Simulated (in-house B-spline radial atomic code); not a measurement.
**Removing one electron from Fm XXXIII (Fm32+)**

Closed shell [Xe] 4f14. Computed with a B-spline radial code for spherical atoms: Koopmans values of Dirac-Hartree-Fock plus a diagonal self-energy, in second order or with its direct term screened (direct RPA, with the hole-particle interaction, or full time-dependent Hartree-Fock), linearised in energy; no-pair Dirac-Coulomb Hamiltonian, finite nucleus. Shifts add to the Koopmans value (the ΔSCF shift is orbital relaxation alone); the final value takes TDHF screening with Breit and QED.

Command:
```bash
python run_mb.py task.json out
```
Settings (nuclear radius in fm, box in bohr, cutoff in hartree):
```
basis_form          2
Z                   100
core_configuration  [Xe] 4f14
rms_radius          5.88517
mass_number         257
speed_of_light      137.036
box_radius          3.424
lmax                7
intervals           57
virtual_cutoff      40000.0
```

Cost of the run: 3.4 min on 1 thread of Arm Neoverse N1 (shared host).

Energies in eV:

```tsv
subshell	Koopmans	ΔSCF shift	second order	direct RPA	hole-particle	TDHF	Breit + QED	final
5p3/2	1110.19	-0.594	?	?	?	?	?	?
```

**Question.** What does the self-energy do to 5p3/2?

**Answer.** It shifts the removal energy by 1.543 eV in second order, 1.279 with direct RPA, 1.338 with the hole-particle term and 1.386 with TDHF screening (quasi-particle weight 0.994); Breit and QED add -1.179 eV. The final value is 1110.40 eV, against 1110 ± 50 eV (NIST, tabulated theory).
